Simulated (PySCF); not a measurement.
Consider thiazole, `c1cscn1` (C3H3NS). Numbering: `[cH:1]1[cH:2][s:3][cH:4][n:5]1` These are map numbers, not IUPAC locants.

Computed at PBE0-D3(BJ)/def2-TZVP // PBE0-D3(BJ)/def2-SVP with PySCF (density fitting, grid level 2). Thermal corrections: PBE0-D3(BJ)/def2-SVP frequencies, unscaled, ideal gas at 298.15 K and 1 bar, quasi-RRHO entropy.

Task: Rank these bonds by dissociation enthalpy, weakest first.
A. C2–H
B. C4–H

Result: B (456 kJ/mol), A (486 kJ/mol).

Not ranked, since the method can't order them against a listed neighbour: C1–H (464 kJ/mol).

Task: For C1–H, what are ΔE (electronic) and ΔG(298 K) of the homolysis?

Result: ΔE = 491 and ΔG = 429 kJ/mol, beside ΔH = 464 kJ/mol. The radicals are `[c]1cscn1` and H•.

Note: the order of C4–H and C1–H is undecided: the gaps lie inside the method's error (some 10 kJ/mol, one structure a species).

---

Consider 1-chloro-2-fluoroethene, `F/C=C/Cl` (C2H2ClF). Atom numbers as in the mapped SMILES `[F:1]/[CH:2]=[CH:3]/[Cl:4]`.

Computed at M06-2X/def2-TZVP // PBE0-D3(BJ)/def2-SVP with PySCF (density fitting, grid level 3). Thermal corrections: PBE0-D3(BJ)/def2-SVP frequencies, unscaled, ideal gas at 298.15 K and 1 bar, quasi-RRHO entropy.

(1) Rank these bonds by dissociation enthalpy, weakest first.
A. C3–H
B. C3–Cl4
C. F1–C2
D. C2–H

(2) For C3–H, what are ΔE (electronic) and ΔG(298 K) of the homolysis?

## Answers

(1) B (400 kJ/mol), A (462 kJ/mol), D (472 kJ/mol), C (509 kJ/mol).

(2) ΔE = 489 and ΔG = 426 kJ/mol, beside ΔH = 462 kJ/mol. The radicals are `F/C=[C]/Cl` and H•.

Note: spin-orbit coupling is left out of the energies, which matters for open shells on the heavier atoms.

---

Consider `C=[CH][GaH2]` (C2H5Ga). Atom numbers as in the mapped SMILES `[CH2:1]=[CH:2][GaH2:3]`.

Energies: ωB97X-D3(BJ)/def2-TZVP (PySCF, density fitting, integration grid level 2) on PBE0-D3(BJ)/def2-SVP structures. Thermal corrections: PBE0-D3(BJ)/def2-SVP frequencies, unscaled, ideal gas at 298.15 K and 1 bar, quasi-RRHO entropy.

Q: Rank these bonds by dissociation enthalpy, weakest first.
A. Ga3–H
B. C2–H
C. C2–Ga3

A: A (345 kJ/mol), C (370 kJ/mol), B (405 kJ/mol).

Q: For C2–Ga3, what are ΔE (electronic) and ΔG(298 K) of the homolysis?

A: ΔE = 386 and ΔG = 321 kJ/mol, beside ΔH = 370 kJ/mol. The radicals are `[CH]=C` and GaH2•.

Note: spin-orbit coupling is left out of the energies, which matters for open shells on the heavier atoms; atoms from Ga to Kr are treated without relativity; radicals beside a multiple bond are drawn in one resonance form, and their spin spreads.

Time and hardware: 3 timed runs behind this (inputs of 6 to 8 atoms) took 7.5 to 24 min of wall time each, on one thread of various Arm Neoverse and Intel Xeon processors. The hosts were shared with other jobs, which can slow a run.
